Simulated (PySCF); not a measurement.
A species of formula CH6N2Si2 has this rotational fingerprint, computed with PBE0-D3(BJ)/def2-SVP geometry optimisation, gas phase (PySCF 2.14.0):

| Quantity | Value |
| --- | --- |
| Rotational constants | A = 6349, B = 1480, C = 1288 MHz |
| Dipole components | \|μa\| = 2.92 D, \|μb\| = 2.13 D, \|μc\| = 0.66 D |
| Inertial defect | -28.58 u·Å² |
| κ | -0.92 |

Question: Which candidate fits, each taken in the one conformer that was computed?
A. `[N:1]#[C:2][Si@H:3]([NH2:4])[SiH3:5]` with C2–Si3–N4–H -77° and 66°
B. `[N:1]#[C:2][SiH2:3][NH:4][SiH3:5]` with C2–Si3–N4–Si5 88°

Answer: B. It is N#C[SiH2]N[SiH3], a near-prolate asymmetric top, point group C1. The candidates at the same level (rigid rotor, commonest isotopes):

```
            SMILES  A (MHz)  B (MHz)  C (MHz)  μa (D)  μb (D)  μc (D)  Δ (u·Å²)  point group                        rotor
N#C[Si@H](N)[SiH3]     3641     2069     1453    2.45    2.61    0.27    -35.28           C1               asymmetric top
  N#C[SiH2]N[SiH3]     6349     1480     1288    2.92    2.13    0.66    -28.58           C1  near-prolate asymmetric top
```

`N#C[Si@H](N)[SiH3]` has A 43 % too low. No structure here is proved a minimum.

Timing: of two timed runs behind this (PBE0-D3(BJ)/def2-SVP geometry optimisation; inputs of 11 atoms), the shorter took 20 s of wall time and the longer 67 s, on one thread of Intel Xeon 6975P-C (where recorded). Some hosts were shared with other jobs.
